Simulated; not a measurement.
Neutral nobelium, 102 electrons, occupied as [Rn] 5f14 7s2.

All-electron calculation, non-relativistic Kohn-Sham, r2SCAN, spin-polarised, spherical densities, point nucleus; meta-GGA in the generalised Kohn-Sham scheme; relativity is left out, which matters for an element this heavy. Program: a radial shooting solver on a logarithmic mesh with Libxc functionals.

Energy parts (eV):
| part | energy |
|---|---|
| total | -892400.06 |
| kinetic | 892237.50 |
| electron-nucleus | -2118481.15 |
| Hartree | 347923.70 |
| exchange-correlation | -14080.11 |

Orbitals (lengths in bohr, moments of r in powers of bohr; r(max) is where P^2 peaks):
orbital  occ.  eigenvalue (eV)      <r>    r(max)      <r^2>
1s          2        -124569.9  0.01482  0.009841  0.0002932
2s          2        -22088.25  0.06176   0.05307   0.004466
2p          6        -21438.09  0.05203   0.04104   0.003271
3s          2        -5759.463   0.1525    0.1425    0.02647
3p          6        -5434.761   0.1443    0.1332    0.02404
3d         10        -4828.660   0.1245    0.1035    0.01802
4s          2        -1529.820   0.3190    0.3063     0.1143
4p          6        -1373.612   0.3169    0.3022     0.1136
4d         10        -1081.365   0.3099    0.2887     0.1100
4f         14        -673.3591   0.2906    0.2405    0.09757
5s          2        -333.5271   0.6435    0.6144     0.4620
5p          6        -268.8212   0.6650    0.6282     0.4957
5d         10        -153.5271   0.7222    0.6604     0.5916
6s          2         -41.8603    1.488     1.333      2.476
6p          6         -24.4747    1.685     1.462      3.207
5f         14         -16.2725   0.9690    0.7547      1.138
7s          2          -3.4427    4.634     3.965      24.19

The highest occupied level is 7s at -3.443 eV. Virial ratio -V/T = 2.00018. The electron density at the nucleus is 7.685e+05 e/bohr^3. The density falls to 0.001 e/bohr^3 at r = 5.43 bohr.

The calculation behind this needed 0.33 s of wall time on one thread (processor not recorded).
